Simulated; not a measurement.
N4+, 3 electrons, occupied as 1s1.75 2s1.25 (fractional occupations, a model configuration). Method: scalar-relativistic Kohn-Sham, PBE, spin-unpolarised, spherical densities, point nucleus; without spin polarisation the odd electron is poorly described; computed with a radial shooting solver on a logarithmic mesh with Libxc functionals.

Local quantities along the radius. ELF = 1/(1 + alpha^2) is the electron localisation function; alpha = (tau - tau_W)/tau_unif compares the Pauli kinetic energy density with that of the uniform gas. tau is taken from the large components.

```
   r/bohr * ELF (the largest magnitude, 1, reaches the edge; | marks zero)
 0.007914 |                                                      *
 0.009666 |                                                      *
  0.01171 |                                                      *
  0.01431 |                                                      *
  0.01747 |                                                      *
  0.02117 |                                                      *
  0.02586 |                                                      *
  0.03133 |                                                      *
  0.03827 |                                                      *
  0.04637 |                                                      *
  0.05664 |                                                      *
  0.06917 |                                                      *
  0.08382 |                                                      *
   0.1024 |                                                      *
    0.124 |                                                      *
   0.1515 |                                                      *
   0.1836 |                                                      *
   0.2242 |                                                      *
   0.2739 |                                                    *
   0.3318 |                                 *
   0.4053 |     *
   0.4911 |*
   0.5998 |   *
   0.7268 |                           *
   0.8877 |                                                    *
    1.084 |                                                      *
    1.314 |                                                      *
    1.605 |                                                      *
    1.944 |                                                      *
    2.375 |                                                      *
    2.877 |                                                      *
    3.514 |                                                      *
```

On this mesh the ELF has minima near r = 0.49 bohr, which separate the shells.

The run behind this needed 0.03 s of wall time on one thread of Intel Xeon Platinum 8488C. The host was shared, so the time is rough.
